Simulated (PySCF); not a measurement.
Al(H)2(Cl)(NH3) (AlClH₅N), SMILES N.[AlH2][Cl] (of its parts, which are bonded in the computed structure), neutral, multiplicity 1. Atoms are numbered in the order given.

```xyz
8

Al     0.8337     0.3999     0.0000
H      1.5301     0.7567     1.3818
H      1.5301     0.7567    -1.3818
Cl    -0.3165    -1.4158     0.0000
N     -0.7634     1.6731     0.0000
H     -1.3374     1.4952    -0.8198
H     -0.5003     2.6544     0.0000
H     -1.3374     1.4952     0.8198
```
Charge 0, spin multiplicity 1.

Geometry optimised at ωB97X-D3(BJ)/def2-TZVP.

Level of theory: PBE0/pcSseg-1 in PySCF.

GIAO shieldings, no solvent; atoms alike by connectivity are averaged. δ = σ(ref) − σ: ¹H against TMS (σ = 31.56 ppm); ³⁵Cl against HCl (σ = 945.9 ppm); ¹⁵N against NH3 (σ = 267.4 ppm), references at their B3LYP-D3(BJ)/def2-TZVP geometries, non-relativistic (without spin–orbit terms, shifts of atoms bonded to Cl or Br come out too high).

| nucleus | atoms | count | δ (ppm) |
|---|---|---|---|
| ¹H | H2, H3 | 2 | 4.45 |
| ¹H | H6, H7, H8 | 3 | 2.05 |
| ³⁵Cl | Cl4 | 1 | -50.9 |
| ¹⁵N | N5 | 1 | 38.3 |
